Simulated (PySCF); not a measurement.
Screening by computed properties: pick the candidate that meets the target.

Each SMILES stands for a single optimised conformer of the isolated species (atoms past krypton carry core potentials, spin–orbit coupling is left out). Electronic properties by PySCF.

The conformers computed, where there is a choice (atom-mapped SMILES and torsion angles):
- `[BH2:1]/[CH:2]=[CH:3]\[CH:4]=[CH2:5]`: C2–C3–C4–C5 180°
- `[CH2:1]=[CH:2][CH2:3]/[CH:4]=[CH:5]/[C:6]([F:7])([F:8])[C:9]([F:10])([F:11])[F:12]`: C1–C2–C3–C4 -117°, C2–C3–C4–C5 -119°, C4–C5–C6–F7 9°, C5–C6–C9–F10 59°
- `[CH3:1][C:2](=[O:3])[c:4]1[n:5][n:6]([CH3:7])[n:8][c:9]1[Br:10]`: C1–C2–C4–N5 0°

Problem. Wanted: HOMO–LUMO gap below 5.3 eV (PBE0/def2-SVPD) and electronic spatial extent ⟨r²⟩ about the centre of nuclear charge above 416 bohr² (PBE0/def2-SVPD), at PBE0-D3(BJ)/def2-SVP geometries. Which candidate meets both?
A. `C=CC/C=C/C(F)(F)C(F)(F)F`
B. `[H][Ga]([H])([H])<-[PH3]`
C. `CBC#CC`
D. `B/C=C\C=C`
E. `B[C@@H]1CC1=C`
F. `B[C@H]1[C@H]2C[C@@H]12`

Solution. D. Computed values:
| species | HOMO–LUMO gap | electronic spatial extent ⟨r²⟩ about the centre of nuclear charge |
| --- | --- | --- |
| B/C=C\C=C | 4.91 eV | 525 bohr² |
| CBC#CC | 5.75 eV | 682 bohr² |
| B[C@H]1[C@H]2C[C@@H]12 | 5.89 eV | 369 bohr² |
| B[C@@H]1CC1=C | 6.47 eV | 411 bohr² |
| C=CC/C=C/C(F)(F)C(F)(F)F | 6.86 eV | 2624 bohr² |
| [H][Ga]([H])([H])<-[PH3] | 7.58 eV | 422 bohr² |

Problem. Wanted: HOMO energy between -7.8 eV and -7.3 eV (PBE0/def2-SVPD) and dipole moment above 1.4 D (PBE0/def2-SVPD), at PBE0-D3(BJ)/def2-SVP geometries. Which candidate meets both?
A. `O=[Te](=O)(F)F`
B. `B[C@@H]1CC1=C`
C. `B[C@H]1[C@H]2C[C@@H]12`
D. `C(F)(F)(C(F)(/C=C/CC=C)F)F`
E. `CC(=O)C1=NN(C)N=C1Br`

Solution. E. Computed values:
```csv
species,HOMO energy,dipole moment
O=[Te](=O)(F)F,-10.52 eV,0.12 D
C(F)(F)(C(F)(/C=C/CC=C)F)F,-7.91 eV,3.04 D
B[C@@H]1CC1=C,-7.68 eV,1.15 D
CC(=O)C1=NN(C)N=C1Br,-7.51 eV,4.70 D
B[C@H]1[C@H]2C[C@@H]12,-7.13 eV,1.62 D
```

Problem. Wanted: lowest singlet excitation between 3.8 eV and 4.5 eV (TDDFT PBE0/def2-SVPD) and static isotropic polarisability above 80 au (PBE0/def2-SVPD), at PBE0-D3(BJ)/def2-SVP geometries. Which candidate meets both?
A. `[C@@H]1(C(C1)=C)B`
B. `B[C@H]1[C@H]2C[C@@H]12`
C. `CBC#CC`
D. `O=[Te](=O)(F)F`
E. `[NH]=[Ta]([Br])([Br])[Br]`
F. `C=CC/C=C/C(F)(F)C(F)(F)F`
G. `B/C=C\C=C`

Solution. E. Computed values:
```
                  species  lowest singlet excitation  static isotropic polarisability
           O=[Te](=O)(F)F                    3.66 eV                          45.1 au
                   CBC#CC                    3.98 eV                          67.4 au
[NH]=[Ta]([Br])([Br])[Br]                    4.17 eV                         114.1 au
   B[C@H]1[C@H]2C[C@@H]12                    4.43 eV                          57.6 au
                B/C=C\C=C                    4.57 eV                          73.8 au
        [C@@H]1(C(C1)=C)B                    5.30 eV                          63.6 au
 C=CC/C=C/C(F)(F)C(F)(F)F                    5.96 eV                          91.9 au
```

Cost: 9 timed runs behind this (TDDFT PBE0/def2-SVPD; inputs of 5 to 19 atoms) needed 6.8 s to 11 min of wall time each (median 79 s), on 1 to 2 threads of various AMD EPYC, Arm Neoverse and Intel Xeon processors (where recorded). Some hosts were shared with other jobs.
